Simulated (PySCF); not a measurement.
Quadrupole couplings in `[Cl][Zr+2]12345678([Cl])(<-[cH]9[cH]->1[cH]->2[cH-]->3[cH]->49)<-[cH]1[cH]->5[cH]->6[cH-]->7[cH]->81`, C$_{10}$H$_{10}$Cl$_{2}$Zr

Geometry:
```csv
atom,x (Å),y (Å),z (Å)
Zr1,0.693,-0.001,0.001
C2,-1.318,0.187,1.448
C3,-0.404,1.182,1.867
C4,0.720,0.528,2.432
C5,0.509,-0.862,2.341
C6,-0.741,-1.079,1.712
H7,-2.335,0.362,1.120
H8,-0.587,2.251,1.884
H9,1.553,1.014,2.927
H10,1.148,-1.630,2.760
H11,-1.234,-2.039,1.605
C12,-1.172,-0.618,-1.529
C13,0.010,-1.164,-2.076
C14,0.848,-0.090,-2.464
C15,0.178,1.118,-2.163
C16,-1.065,0.795,-1.576
H17,-2.060,-1.180,-1.262
H18,0.199,-2.214,-2.267
H19,1.796,-0.180,-2.983
H20,0.517,2.113,-2.428
H21,-1.856,1.502,-1.353
Cl22,2.296,1.691,0.013
Cl23,2.303,-1.686,-0.010
```

[PySCF 2.14.0: field gradients with picture change; PBE/x2c-SVPall-2c (x2c-SVPall-2c with s functions decontracted on Zr), spin–orbit X2C-1e with SNSO screening, gas phase, Gaussian nuclear model, GFN2-xTB geometry] The geometry comes from tight binding, so the shape of the complex may be an artefact.

Quadrupole moments (barn): 91Zr -0.176, 35Cl -0.08165. Density functionals give field gradients at transition metals only roughly, most of all for d10 centres.

Question: Give Vzz, the asymmetry η and eQq/h.

Answer: 
| nucleus | atoms | Vzz (au) | η | eQq/h (MHz) |
| --- | --- | --- | --- | --- |
| 91Zr | Zr1 | 0.502 | 0.22 | -20.8 |
| 35Cl | Cl22/Cl23 | 0.868 | 0.78 | -16.66 |

Question: Where would the pure NQR of 35Cl at Cl22/Cl23 lie?

Answer: I = 3/2: ν = ½|eQq/h|(1 + η²/3)^½ = 9 MHz, an estimate for the free molecule; solids mostly lie some per cent lower.

Question: What do the heavy atoms' gradients become without picture change?

Answer: 
| atoms | with picture change | without |
| --- | --- | --- |
| Zr1 | 0.502 | 0.531 |

Vzz in au. Without picture change the untransformed operator acts on decoupled orbitals, whose amplitude near the nucleus is too large.

The PySCF run behind this (23 atoms in its input) took 3.4 min (wall time) on one thread of Intel Xeon 6975P-C, with a peak memory of 2 GiB. The host was shared, so the time is rough.
